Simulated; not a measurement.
Which method gave which barrier?

Saddle point of CH6BNS, singlet (CH₆BNS ([CH3][NH][BH][SH]) → CH₄BN ([BH][N][CH3]) + H₂S; bonds formed: S2–H5; bonds broken: B1–S2, N3–H5), PBE0-D4/def2-TZVP structure:

B1  (0.146, -0.982, -0.062)
S2  (1.533, -1.155, -1.548)
N3  (-0.143, 0.315, -0.129)
C4  (-1.101, 1.011, 0.684)
H5  (1.136, 0.188, -1.359)
H6  (-0.129, -1.989, 0.514)
H7  (2.651, -1.061, -0.804)
H8  (-0.611, 1.815, 1.243)
H9  (-1.860, 1.488, 0.054)
H10  (-1.621, 0.369, 1.408)
(Å)

Basis: def2-TZVPP, with def2-QZVPP for the basis limit; cores frozen in the correlated methods. Extrapolation: Hartree–Fock as exp(−7.88 √X), correlation as X^−2.97. Four methods, as single points on the PBE0-D4 structures, gave these electronic barriers from the start structure: 59.79, 63.50, 65.58, 78.82 kcal/mol.

Q: The methods were, in alphabetical order, BLYP-D4, CCSD(T), HF, r2SCAN-D4. Which gave which? (A judgement: the text doesn't fix the answer.)

A: Computed: BLYP-D4 59.79; r2SCAN-D4 63.50; CCSD(T) 65.58; HF 78.82 kcal/mol. For comparison, CCSD(T) at an estimated basis limit (MP2 extrapolated from triple and quadruple zeta, plus CCSD(T) − MP2 in triple zeta) gives 65.54 kcal/mol.

The T1 diagnostic stays at or below 0.015.

Labels in which every atom is bracketed show which atoms are joined, not bond orders.

For scale, one of the runs: CCSD(T)/def2-TZVPP, 219 basis functions, launched by `dft run in.yaml --threads 4 --pin off --events-out ev --progress --plain --max-ram 9574MiB`. The run took 62 s on 4 CPU threads of an Arm Neoverse V1 (shared host), with 3.3 GiB of host memory at its peak.
